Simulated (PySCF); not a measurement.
The aim was a calculation of H4Al2O5 (SMILES [OH][Al]([OH])[O][Al]([OH])[OH]), singlet, at a GFN2-xTB geometry (such geometries of metal compounds can be far from the true shape) with CASSCF(6,8)/STO-3G (PySCF).

PySCF was given this input:
```python
from pyscf import gto, scf, mcscf
import numpy

mol = gto.Mole()
mol.atom = '''
    Al   -1.477866   -0.781925   -0.163306
    O    -2.873464    0.046990   -0.467801
    O    -1.615644   -2.422135   -0.028251
    O    -0.000000    0.000000    0.000000
    Al    1.477866    0.781925    0.163306
    O     2.911576   -0.018099   -0.015434
    O     1.577532    2.393243    0.511486
    H    -3.208396    0.922288   -0.602095
    H    -1.105284   -3.204615    0.125428
    H     3.271534   -0.874426   -0.198451
    H     1.042146    3.156753    0.675118
'''
mol.basis = 'sto-3g'
mol.charge = 0
mol.spin = 0
mol.verbose = 4
mol.build()

mf = scf.RHF(mol)
mf.kernel()
mc = mcscf.CASSCF(mf, 48, 6)
mc.fix_spin_(ss=0.0)
mc.kernel()
occ = numpy.linalg.eigvalsh(mc.fcisolver.make_rdm1(mc.ci, mc.ncas, mc.nelecas))[::-1]
ss = mc.fcisolver.spin_square(mc.ci, mc.ncas, mc.nelecas)[0]
print('natural occupations', occ.round(4), ' <S^2>', round(ss, 4))
```

What the program printed (banner, timings and long lists left out):

```

******** <class 'pyscf.scf.hf.RHF'> ********
method = RHF
initial guess = minao
damping factor = 0
level_shift factor = 0
DIIS = <class 'pyscf.scf.diis.CDIIS'>
diis_start_cycle = 1
diis_space = 8
diis_damp = 0
SCF conv_tol = 1e-09
SCF conv_tol_grad = None
SCF max_cycles = 50
direct_scf = True
direct_scf_tol = 1e-13
Set gradient conv threshold to 3.16228e-05
Initial guess from minao.
init E= -849.989178145951
  HOMO = -0.556967443236428  LUMO = -0.0469793610520225  gap/eV = 13.87748
cycle= 1 E= -849.450079152139  delta_E= 0.539  |g|=  0.9  |ddm|= 4.31
  HOMO = -0.123295853293758  LUMO = 0.427166022917271  gap/eV = 14.97883
cycle= 2 E= -849.728277768265  delta_E= -0.278  |g|= 0.179  |ddm|= 1.42
  HOMO = -0.266196337621975  LUMO = 0.388650955623813  gap/eV = 17.81930
cycle= 3 E= -849.739172520869  delta_E= -0.0109  |g|= 0.0323  |ddm|= 0.265
  HOMO = -0.264156723471178  LUMO = 0.381584917797593  gap/eV = 17.57153
cycle= 4 E= -849.73961462081  delta_E= -0.000442  |g|= 0.00806  |ddm|= 0.0618
  HOMO = -0.269364002542477  LUMO = 0.38014926625805  gap/eV = 17.67416
cycle= 5 E= -849.739639308424  delta_E= -2.47e-05  |g|= 0.00142  |ddm|= 0.0131
  HOMO = -0.268729881659085  LUMO = 0.380341933272003  gap/eV = 17.66214
cycle= 6 E= -849.739640336345  delta_E= -1.03e-06  |g|= 0.000353  |ddm|= 0.00273
  HOMO = -0.26879321598066  LUMO = 0.380331442612201  gap/eV = 17.66358
cycle= 7 E= -849.739640453596  delta_E= -1.17e-07  |g|= 6.04e-05  |ddm|= 0.00121
  HOMO = -0.268806585753496  LUMO = 0.38032213922092  gap/eV = 17.66369
cycle= 8 E= -849.739640457091  delta_E= -3.5e-09  |g|= 6.98e-06  |ddm|= 0.000228
  HOMO = -0.268807264626216  LUMO = 0.380322442022096  gap/eV = 17.66372
cycle= 9 E= -849.739640457133  delta_E= -4.14e-11  |g|= 1.14e-06  |ddm|= 2.2e-05
  HOMO = -0.268807212062302  LUMO = 0.38032249318678  gap/eV = 17.66372
Extra cycle  E= -849.739640457134  delta_E= -1.36e-12  |g|= 4.89e-07  |ddm|= 2.67e-06
converged SCF energy = -849.739640457134
Traceback (most recent call last):
  File "input.py", line 28, in <module>
  File "site-packages/pyscf/mcscf/mc1step.py", line 870, in kernel
  File "site-packages/pyscf/mcscf/casci.py", line 878, in check_sanity
AssertionError
```

**Question.** Diagnose this run.

**Answer.** The active space reaches past the basis. The run stops with an error: `AssertionError`. Mend: 8 orbitals.
```diff
 mf.kernel()
-mc = mcscf.CASSCF(mf, 48, 6)
+mc = mcscf.CASSCF(mf, 8, 6)
 mc.fix_spin_(ss=0.0)
```
The mended run converges to -849.78330 Eh.
